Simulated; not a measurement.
Reactions of `Cl[SiH2]CBr`.

Calculated with an electronic-structure code (gas phase, PBE0-D4/def2-TZVP geometries, no zero-point term in ΔE). CBS: MP2 limit from def2 TZ/QZ plus the TZ coupled-cluster correction, frozen cores. This one scheme is used for every species, atoms too. For atomizations the MP2-based limit and the directly extrapolated one differ by several kJ/mol either way, and by 10 to 25 for some Ge, Se and Sn compounds, so smaller differences from it don't rank the levels. Functionals use def2-TZVPP. Open shells (•) are unrestricted, without spin–orbit coupling. Spin–orbit coupling would lower the free atoms: a little for C, Cl, Si; clearly for Br. For Br outer-core shells are correlated without core-valence functions, so the limit isn't a true one: a few kJ/mol of doubt a bond, and 10 to 20 or more in all where bonds break to atoms. Scalar relativity is left out up to krypton. Each species was taken in one conformer, which may not be the lowest.

| reaction | CCSD/CBS(def2) (kcal/mol) | HF/CBS(def2) (kcal/mol) | ωB97X-V (kcal/mol) | CCSD(T)/CBS(def2) (kcal/mol) |
| --- | --- | --- | --- | --- |
| `Cl[SiH2]CBr` + `N[SiH2][SiH](N)O` → `N[SiH2][SiH2]Cl` + `N[SiH](O)CBr` | -3.1 | -3.6 | -2.9 | -3.0 |
| `Cl[SiH2]CBr` + `N=C(O)CBr` → `N=C(O)C[SiH2]Cl` + `BrCBr` | 1.0 | 0.5 | 0.5 | 1.0 |
| `Cl[SiH2]CBr` + BH₃ → `B[SiH2]CBr` + HCl | 27.7 | 31.0 | 27.4 | 27.5 |
| `Cl[SiH2]CBr` + `C#[C][Al]([F])[Cl]` → `F[SiH2]CBr` + `C#[C][Al]([Cl])[Cl]` | -3.4 | -5.9 | -3.4 | -3.2 |
| `Cl[SiH2]CBr` → Br• + C• + Cl• + 4 H• + Si• | 602.7 | 455.1 | 611.8 | 611.6 |
| `Cl[SiH2]CBr` + `ClB(Br)Br` → `BrC[SiH2]Br` + `ClB(Cl)Br` | -2.9 | -3.9 | -3.2 | -2.9 |
| `Cl[SiH2]CBr` + `O[Si](O)(F)CF` → `FC[SiH2]CBr` + `O[Si](O)(F)Cl` | 0.2 | 0.6 | 0.0 | 0.0 |
| `Cl[SiH2]CBr` + `N[SiH2]N` → `N[SiH2]N[SiH2]Cl` + `CBr` | -18.6 | -21.4 | -18.7 | -18.4 |
| `Cl[SiH2]CBr` → `[CH2]` (triplet) + `Cl[SiH2]Br` | 74.2 | 40.3 | 80.0 | 77.3 |
| `Cl[SiH2]CBr` + H₂O → `O[SiH2]CBr` + HCl | 1.0 | -1.2 | 0.7 | 1.2 |

Largest T1 diagnostic: 0.012, for `C#[C][Al]([F])[Cl]`.

Wall-clock times of runs on species here (2 to 13 atoms): PBE0-D4/def2-TZVPP single point (26 runs), 0.2 to 6 s each on 2 to 4 threads, plus one NVIDIA H100 GPU for one of the runs; PBE0-D4/def2-TZVP vibrational analysis (16 runs), 0.8 s to 3.3 min each on 2 to 4 threads. They ran on various AMD EPYC, Arm Neoverse and Intel Xeon processors (where recorded). Some hosts and some GPUs were shared, and the program was a development build.
